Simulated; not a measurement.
The numbers below are computed, except where a source is named.
Sg III, configuration [Rn] 5f14 6d3 7s1. Code: a radial shooting solver on a logarithmic mesh with Libxc functionals. Model: Dirac Kohn-Sham, PBEsol, spin-unpolarised, spherical densities, finite nucleus; open shells fill j = l - 1/2 first; Fermi nuclear charge, rms radius 5.97 fm (estimated from 0.836 A^(1/3) + 0.57 fm).

Spin-orbit splittings of the eigenvalues, e(l+1/2) - e(l-1/2), with zeta = 2 splitting/(2l+1) and mean radii in bohr:

| shell | occ. | splitting (eV) | zeta (eV) | <r> j=l-1/2 | <r> j=l+1/2 |
|---|---|---|---|---|---|
| 2p | 6 | 7967 | 5311 | 0.03523 | 0.04757 |
| 3p | 6 | 1902 | 1268 | 0.1093 | 0.1313 |
| 3d | 10 | 346.8 | 138.7 | 0.1122 | 0.1184 |
| 4p | 6 | 529.6 | 353.0 | 0.2489 | 0.2899 |
| 4d | 10 | 90.28 | 36.11 | 0.2821 | 0.2934 |
| 4f | 14 | 25.91 | 7.402 | 0.2738 | 0.2791 |
| 5p | 6 | 144.7 | 96.44 | 0.5179 | 0.6018 |
| 5d | 10 | 21.02 | 8.407 | 0.6469 | 0.6741 |
| 5f | 14 | 3.704 | 1.058 | 0.8526 | 0.8766 |
| 6p | 6 | 25.20 | 16.80 | 1.181 | 1.436 |
| 6d | 3 | ? | ? | 2.004 | 2.128 |

Estimate the 6d splitting.

Answer. 1.714 eV (zeta = 0.6855 eV).

The run behind this took 0.23 s of wall time on one thread (processor not recorded).
